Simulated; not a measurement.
Species: U5+. Configuration: [Rn] 5f1.

All-electron calculation, scalar-relativistic Kohn-Sham, PBE, spin-polarised, spherical densities, finite nucleus; open shells are filled with parallel spins first (spin-orbit coupling, left out, can overturn this in heavy ions); Fermi nuclear charge, rms radius 5.8571 fm. Program: a radial shooting solver on a logarithmic mesh with Libxc functionals.

Energy parts (eV):
part                       energy
total                  -760751.47
kinetic                 893432.73
electron-nucleus      -1919700.57
Hartree                 278297.13
exchange-correlation    -12780.77

Orbitals (lengths in bohr, moments of r in powers of bohr):
orbital	occ.	eigenvalue (eV)	<1/r>
1s down	1	-115975.8	122.5
1s up	1	-115975.8	122.5
2s up	1	-21733.85	28.89
2s down	1	-21733.85	28.89
2p up	3	-18080.26	24.15
2p down	3	-18080.26	24.15
3s up	1	-5530.967	10.65
3s down	1	-5530.859	10.65
3p up	3	-4516.004	9.319
3p down	3	-4515.891	9.319
3d up	5	-3631.907	8.647
3d down	5	-3631.820	8.647
4s up	1	-1451.857	4.650
4s down	1	-1451.786	4.650
4p up	3	-1120.023	4.093
4p down	3	-1119.964	4.093
4d up	5	-784.9581	3.698
4d down	5	-784.8943	3.697
4f up	7	-429.9151	3.354
4f down	7	-429.8113	3.354
5s up	1	-366.3887	2.097
5s down	1	-366.0207	2.099
5p up	3	-263.5720	1.813
5p down	3	-263.0765	1.815
5d up	5	-154.6592	1.510
5d down	5	-154.0310	1.512
6s up	1	-99.1844	0.9320
6s down	1	-98.5453	0.9300
6p up	3	-71.9527	0.7739
6p down	3	-71.4598	0.7711
5f up	1	-55.5128	1.029
5f down	0	-54.8432	1.027

The highest occupied level is 5f up at -55.513 eV. For comparison, the ionisation energy in NIST's Atomic Spectra Database is 62 eV (semi-empirical). In exact Kohn-Sham theory the highest level is minus the ionisation energy, but local and semilocal functionals leave it too shallow, through self-interaction and a potential that decays too fast; potentials with the right tail come closer.

Cost: the run behind this took 0.41 s on one thread (processor not recorded).
